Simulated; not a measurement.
Results of a calculation; reference values are marked as such.
Species: Pa. Configuration: [Hg] 5f2 6p5.75 6d1 7s2 7p0.25 (fractional occupations, a model configuration). Level of theory: Dirac Kohn-Sham, PBE, spin-unpolarised, spherical densities, point nucleus; open shells fill j = l - 1/2 first (a radial shooting solver on a logarithmic mesh with Libxc functionals).

Unscreened Slater integrals over Kohn-Sham orbitals (eV). Large and small components are both included. Empty in this configuration: 5f7/2.

integral           value
F0(7p1/2,7p1/2)   4.5929
F0(7p1/2,6d3/2)   5.4668
G1(7p1/2,6d3/2)   1.7997
F0(7p1/2,5f5/2)   5.9064
G2(7p1/2,5f5/2)  0.33041
F0(7p1/2,7s1/2)   5.1417
G1(7p1/2,7s1/2)   3.1833
F0(7p1/2,5f7/2)   5.8901
G4(7p1/2,5f7/2)  0.30470
F0(6d3/2,6d3/2)   7.8959
F2(6d3/2,6d3/2)   4.0384
F0(6d3/2,5f5/2)   9.7727
F2(6d3/2,5f5/2)   3.3974
G1(6d3/2,5f5/2)   2.5066
G3(6d3/2,5f5/2)   1.7277
F0(6d3/2,7s1/2)   6.6645
G2(6d3/2,7s1/2)   2.5424
F0(6d3/2,5f7/2)   9.7045
F2(6d3/2,5f7/2)   3.4561
G3(6d3/2,5f7/2)   1.8181
G5(6d3/2,5f7/2)   1.3214
F0(5f5/2,5f5/2)   16.016
F2(5f5/2,5f5/2)   7.7150
F4(5f5/2,5f5/2)   4.9476
F0(5f5/2,7s1/2)   7.5348
G3(5f5/2,7s1/2)  0.60521
F0(5f5/2,5f7/2)   15.740
F2(5f5/2,5f7/2)   7.5579
F4(5f5/2,5f7/2)   4.8404
G2(5f5/2,5f7/2)   7.5506
G4(5f5/2,5f7/2)   4.8369
G6(5f5/2,5f7/2)   3.5170
F0(7s1/2,7s1/2)   6.0189
F0(7s1/2,5f7/2)   7.5029
G3(7s1/2,5f7/2)  0.65623
F0(5f7/2,5f7/2)   15.474
F2(5f7/2,5f7/2)   7.4128
F4(5f7/2,5f7/2)   4.7425
F6(5f7/2,5f7/2)   3.4465

Run time: the calculation behind this took 0.19 s of wall time on one thread (processor not recorded).
